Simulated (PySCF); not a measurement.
Species: C5H11NOSi.
Bonds: Si1–N2, N2–C3, C3–C4, C4–C5, C5–C6 (double), C6–C7, C7–O8, C5–O8. Hydrogens: H9, H10, H11 on Si1; H12 on N2; H13, H14 on C3; H15, H16 on C4; H17 on C6; H18, H19 on C7.

Probes without a nucleus sit at each ring's centroid and 1 Å off its mean plane on both sides; NICS is minus the shielding there, NICSzz its component along the normal. Level: GIAO PBE0/pcSseg-1 (PySCF, non-relativistic, gas phase) on the GFN2-xTB geometry, one conformer.

Ring bond lengths (Å), with Mayer bond orders in brackets: C5–C6 1.339 (1.66), C6–C7 1.502 (1.08), C7–O8 1.444 (0.91), O8–C5 1.390 (0.96).

Problem. What do the NICS probes read (ppm)?

Solution. 
```tsv
ring	type	NICS(0)	NICS(1), two faces	NICS(1)zz, two faces	rms pucker (Å)	centre to ring atoms, mean (Å)
C5–C6–C7–O8	4-membered ring with O; formal bonds 1 double, 3 single	-2.8	-1.9 / -1.7	-1.8 / -2.3	0.00	1.00
```

Problem. What can be read from them?

Solution. 
- C5–C6–C7–O8: mean NICS(1)zz -2.1 ppm, near zero. C7 has four or more neighbours; no verdict on aromaticity is drawn.

The values belong to the conformer `[SiH3:1][NH:2][CH2:3][CH2:4][C:5]1=[CH:6][CH2:7][O:8]1`: Si1–N2–C3–C4 81°, N2–C3–C4–C5 180°, C3–C4–C5–C6 106°.

Timing: the PBE0/pcSseg-1 NMR shielding run behind this (19 atoms in its input) needed 61 s of wall time on one thread of Arm Neoverse N1, with a peak memory of 0.91 GiB. The host was shared with other jobs.
